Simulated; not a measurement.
Reactions of FH8NSi3, SMILES `N[SiH](F)[SiH2][SiH3]`.

Calculated with an electronic-structure code (gas phase, PBE0-D4/def2-TZVP geometries, no zero-point term in ΔE). CCSD(T)/CBS adds triple-zeta CCSD(T) − MP2 to the extrapolated MP2 energy (def2 sets, frozen cores). This one scheme is used for every species. Functionals use def2-TZVPP. def2 core potentials past Kr. For Br, In outer-core shells are correlated without core-valence functions, which leaves a few kJ/mol of doubt a bond. Scalar relativity is left out up to krypton. One conformer a species, not always the lowest.

```tsv
reaction	HF/CBS(def2) (eV)	ωB97X-V (eV)
`N[SiH](F)[SiH2][SiH3]` + `N[SiH](O)S` → `N[Si@H](F)S[Si@@H](N)O` + `[SiH3][SiH3]`	-0.82	-0.86
`N[SiH](F)[SiH2][SiH3]` + `[Br][InH2]` → `N[SiH](F)Br` + `[SiH3][SiH2][InH2]`	0.20	0.14
`N[SiH](F)[SiH2][SiH3]` + `[CH2]1[AlH][SiH2]1` → `[SiH3][SiH2][SiH]1[CH2][AlH]1` + `N[SiH2]F`	-0.24	-0.22
`N[SiH](F)[SiH2][SiH3]` + HBr → `N[SiH](F)Br` + `[SiH3][SiH3]`	-1.29	-1.06
`N[SiH](F)[SiH2][SiH3]` + `OBF` → `FBO[SiH2][SiH3]` + `N[SiH2]F`	-1.16	-0.83
`N[SiH](F)[SiH2][SiH3]` + `BN[SiH2]Cl` → `BN([SiH2][SiH3])[SiH2]Cl` + `N[SiH2]F`	-0.51	-0.38
`N[SiH](F)[SiH2][SiH3]` + `N[SiH2]N` → `N[SiH2]N[SiH](N)F` + `[SiH3][SiH3]`	-1.04	-0.89
`N[SiH](F)[SiH2][SiH3]` + `OBF` → `OB(F)[SiH2][SiH3]` + `N[SiH2]F`	0.12	0.16
`N[SiH](F)[SiH2][SiH3]` + H–F → `N[SiH](F)F` + `[SiH3][SiH3]`	-2.08	-1.66
`N[SiH](F)[SiH2][SiH3]` + `CN(C)BN` → `NB[SiH2][SiH3]` + `CN(C)[SiH](N)F`	0.30	0.34
```

Question: Give the CCSD(T)/CBS values in the same order. (Estimate.)

Answer: Computed: -0.89, 0.08, -0.28, -1.09, -0.85, -0.44, -0.92, 0.17, -1.65, 0.32 eV.

Largest T1 diagnostic: 0.014, for `[SiH3][SiH2][InH2]`.

Wall times of runs on species here (2 to 15 atoms): PBE0-D4/def2-TZVPP single point (23 runs), 0.15 to 6.5 s each on 2 to 4 threads, plus one NVIDIA H100 GPU for 4 of the runs; PBE0-D4/def2-TZVP vibrational analysis (14 runs), 1.2 s to 3 min each on 2 to 4 threads. They ran on various AMD EPYC, Arm Neoverse and Intel Xeon processors (where recorded). Some hosts and some GPUs were shared, so the times are rough. The program was a development build.
